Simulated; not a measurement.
trans-[Cr(NCS)2(acac)2]- (C₁₂H₁₄CrN₂O₄S₂⁻), relaxed as a quartet with UKS PBE-D4/def2-SVP, starting from the GFN2-xTB geometry. Force threshold 0.03 eV/Å.

The relaxation made no stability test and no search for a lower SCF solution. No other spin state of charge -1 was run.

Start:

| atom | x (Å) | y (Å) | z (Å) |
| --- | --- | --- | --- |
| C1 | -1.684 | -1.605 | -2.017 |
| C2 | 1.668 | 1.615 | 2.008 |
| C3 | 2.077 | -2.117 | -0.036 |
| C4 | 3.344 | -2.678 | -0.660 |
| C5 | 1.495 | -2.817 | 1.027 |
| C6 | 0.328 | -2.414 | 1.687 |
| C7 | -0.185 | -3.272 | 2.831 |
| C8 | -2.078 | 2.110 | 0.033 |
| C9 | -3.350 | 2.666 | 0.651 |
| C10 | -1.490 | 2.815 | -1.024 |
| C11 | -0.323 | 2.413 | -1.683 |
| C12 | 0.200 | 3.280 | -2.816 |
| Cr13 | -0.001 | -0.004 | -0.003 |
| N14 | -1.040 | -1.008 | -1.242 |
| N15 | 1.035 | 1.003 | 1.236 |
| O16 | 1.643 | -1.048 | -0.536 |
| O17 | -0.349 | -1.389 | 1.419 |
| O18 | -1.646 | 1.039 | 0.529 |
| O19 | 0.349 | 1.384 | -1.422 |
| S20 | -2.559 | -2.420 | -3.066 |
| S21 | 2.529 | 2.449 | 3.055 |
| H22 | 3.669 | -3.588 | -0.164 |
| H23 | 3.159 | -2.882 | -1.713 |
| H24 | 4.131 | -1.928 | -0.599 |
| H25 | 1.976 | -3.724 | 1.359 |
| H26 | 0.441 | -4.143 | 2.995 |
| H27 | -1.202 | -3.589 | 2.607 |
| H28 | -0.217 | -2.669 | 3.737 |
| H29 | -3.659 | 3.591 | 0.174 |
| H30 | -4.141 | 1.925 | 0.558 |
| H31 | -3.180 | 2.841 | 1.712 |
| H32 | -1.968 | 3.726 | -1.352 |
| H33 | -0.443 | 4.136 | -2.999 |
| H34 | 0.272 | 2.677 | -3.719 |
| H35 | 1.202 | 3.623 | -2.565 |

**Question.** Estimate the energy that the relaxation releases and the steps that it takes.

**Answer.** 37.0 kJ/mol, in 6 steps; 28 s on 4 threads of AMD EPYC 7R13 on a shared host and a share (37 GiB) of an NVIDIA H100 80GB HBM3. No frequencies were taken in this run, so the end may be a saddle point.

**Question.** Does the start keep its bonding?

**Answer.** By distances, no bond broke or formed. The bond that changes most is Cr13–N15, from 1.90 to 1.96 Å (atoms count from 1).

**Question.** Predict the relaxed structure.

**Answer.** 
Cartesian coordinates in Å:
```
C -1.733 -1.654 -2.068
C 1.721 1.661 2.061
C 2.060 -2.068 -0.059
C 3.326 -2.597 -0.703
C 1.473 -2.778 1.014
C 0.293 -2.371 1.678
C -0.248 -3.206 2.821
C -2.061 2.064 0.057
C -3.330 2.590 0.698
C -1.470 2.777 -1.012
C -0.290 2.370 -1.676
C 0.258 3.212 -2.811
Cr -0.001 -0.003 -0.002
N -1.075 -1.039 -1.280
N 1.072 1.034 1.276
O 1.616 -0.985 -0.564
O -0.391 -1.331 1.405
O -1.618 0.979 0.559
O 0.390 1.326 -1.408
S -2.625 -2.491 -3.134
S 2.603 2.512 3.125
H 3.693 -3.527 -0.230
H 3.136 -2.782 -1.780
H 4.115 -1.819 -0.647
H 1.964 -3.700 1.352
H 0.362 -4.107 3.022
H -1.289 -3.511 2.586
H -0.296 -2.582 3.736
H -3.684 3.532 0.240
H -4.124 1.819 0.615
H -3.150 2.750 1.780
H -1.958 3.702 -1.347
H -0.365 4.099 -3.028
H 0.339 2.585 -3.722
H 1.287 3.539 -2.555
```
Bond lengths: 8 × C–C 1.41 to 1.52 Å; 4 × C–O 1.27 Å; 4 × Cr–O 1.97 Å; 2 × Cr–N 1.96 Å; 2 × C–N 1.20 Å; 2 × C–S 1.62 Å; 14 × C–H 1.10 to 1.11 Å.
